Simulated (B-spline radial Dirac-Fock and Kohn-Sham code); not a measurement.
## Isotope-shift constants of the inner levels of Pa

System: atomic protactinium, configuration 1s2 2s2 2p6 3s2 3p6 3d10 4s2 4p6 4d10 4f14 5s2 5p6 5d10 5f2 6s2 6p6 6d1 7s2.

Method: first-order field-shift and mass-shift constants from Dirac-Fock ground and hole states with a Fermi nucleus; the mass shift has no relativistic recoil terms. Computed with a radial finite-basis atomic code. A binding energy shifts by δE = F·δ⟨r²⟩ + (K_N + K_S)·δ(1/M); F is taken for a change of radius at fixed skin thickness and so holds the higher radial moments.

| level | F (meV/fm²) |
| --- | --- |
| K (1s) | -3761 |
| L1 (2s) | -629.3 |
| L2 (2p1/2) | -38.15 |
| L3 (2p3/2) | 22.25 |
| M1 (3s) | -148.4 |
| M2 (3p1/2) | -9.700 |
| M3 (3p3/2) | 6.885 |
| M4 (3d3/2) | 6.476 |
| M5 (3d5/2) | 6.040 |

The mass shift is not given and not included below: at this Z its relativistic corrections are large. It matters little for K lines but can be comparable with the field shift of L lines.
